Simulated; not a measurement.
`C[O][Y]([CH3])[Cl]` and `[CH3][Y]([Cl])[Cl]` differ in one atom or group.

PBE0-D4/def2-TZVP geometries, multiplicity 1. Each molecule was computed in one conformer, which needn't be the lowest.

Elements past krypton have def2 core potentials.

| property | `C[O][Y]([CH3])[Cl]` |
| --- | --- |
| HOMO–LUMO gap (PBE/def2-TZVPP) / eV | 2.75 |
| size of the dipole moment (ωB97M-V/def2-TZVPP) / D | 3.26 |
| HOMO energy (PBE/def2-TZVPP) / eV | -5.48 |
| HOMO energy (B3LYP/def2-TZVPP) / eV | -6.50 |
| LUMO energy (ωB97M-V/def2-TZVPP) / eV | -0.72 |
| LUMO energy (PBE/def2-TZVPP) / eV | -2.73 |

(1) What does the change do to each property? (Estimate.)

## Answers

(1) Computed: 
| property | `[CH3][Y]([Cl])[Cl]` | shift |
| --- | --- | --- |
| HOMO–LUMO gap (PBE/def2-TZVPP) / eV | 2.81 | 0.06 |
| size of the dipole moment (ωB97M-V/def2-TZVPP) / D | 1.53 | -1.73 |
| HOMO energy (PBE/def2-TZVPP) / eV | -6.09 | -0.61 |
| HOMO energy (B3LYP/def2-TZVPP) / eV | -7.11 | -0.61 |
| LUMO energy (ωB97M-V/def2-TZVPP) / eV | -1.07 | -0.35 |
| LUMO energy (PBE/def2-TZVPP) / eV | -3.28 | -0.55 |

With PBE0 the HOMO falls by 0.61 eV and the LUMO falls by 0.52 eV, so the gap widens by about 0.09 eV. PBE moves the HOMO by -0.61 eV and ωB97M-V by -0.60 eV. Dipoles are sizes alone; their direction can turn.

B3LYP here is the variant with VWN-RPA as its local correlation; programs differ in this.

Wall times of runs on species here (7 to 11 atoms): PBE0-D4/def2-TZVPP single point (2 runs), 1.4 to 1.5 s each; B97M-V/def2-TZVPP single point (2 runs), 3.6 to 4.2 s each; PBE0-D4/def2-TZVP relaxation (2 runs), 37 to 43 s each; PBE0-D4/def2-TZVP vibrational analysis (2 runs), 42 to 73 s each. They ran on 4 threads of AMD EPYC 9R45 (where recorded). Some hosts were shared, and the program was a development build.
